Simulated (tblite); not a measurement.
Compound: C₅H₃FO₂ (charge -1 and doublet state).
SMILES: `[O-][C]1C=COC(F)=C1`

All values are computed: GFN2-xTB (tblite) harmonic vibrations without scaling, gas phase. This tight-binding method is rough: wavenumbers can miss measured ones by several per cent, in bad cases by 10 to 20. Open shells enter through the occupations alone, without spin polarisation, and single modes of such species can be off by tens of per cent.

Harmonic wavenumbers (cm⁻¹): 30.0, 192.4, 295.8, 315.6, 418.8, 425.9, 440.0, 467.3, 493.4, 582.7, 689.7, 766.6, 794.5, 842.3, 921.6, 955.5, 1050.8, 1112.0, 1181.4, 1197.7, 1294.2, 1474.2, 1582.5, 1686.4, 3052.1, 3086.8, 3089.8.

A = 3951, B = 1796, C = 1235 MHz; mass 114.012 u (most abundant isotopes); point group Cs, symmetry number 1; spin multiplicity 2.

What is the zero-point energy?

½Σν̃ = 14220 cm⁻¹ = 170.11 kJ/mol.

Entropy at 500 K, 1 bar (ideal gas, RRHO, classical rotation)?

Translation 178.67, rotation 123.59, vibration 125.44, spin (R ln 2) 5.76: S = 433.5 J/(mol K).

And Cp and H(500 K) − H(0)?

Cp = 163.30 J/(mol K), of which vibrations give 130.04 (their classical limit is 27 R = 224.5); H(500 K) − H(0) = 50.00 kJ/mol without the zero-point energy, 33.37 from vibrations.

Which modes carry the vibrational entropy at 500 K?

30.0 cm⁻¹: 28.68; 192.4 cm⁻¹: 13.34; 295.8 cm⁻¹: 9.90; 315.6 cm⁻¹: 9.40; 418.8 cm⁻¹: 7.25; 425.9 cm⁻¹: 7.12 J/(mol K); the other 21 give 49.75 together.

Blend soft modes into free rotors: weight 1/[1 + (100 cm⁻¹/ν̃)⁴] for the oscillator and the rest for a rotor with moment μB/(μ + B), μ = h/(8π²ν), B = 10⁻⁴⁴ kg m². What vibrational entropy results?

115.81 J/(mol K) in place of 125.44, which changes −T·S at 500 K by +4.82 kJ/mol.

What must be added to the electronic energy to get the Gibbs energy at 500 K and 1 bar?

ZPE + [H(500 K) − H(0)] − T·S = 170.11 + 50.00 − 216.73 = 3.38 kJ/mol.

Hindered rotation and anharmonicity are outside this model.

The GFN2-xTB harmonic vibrations run behind this (11 atoms in its input) took 0.25 s on one thread of Intel Xeon Platinum 8581C. The host was shared with other jobs.
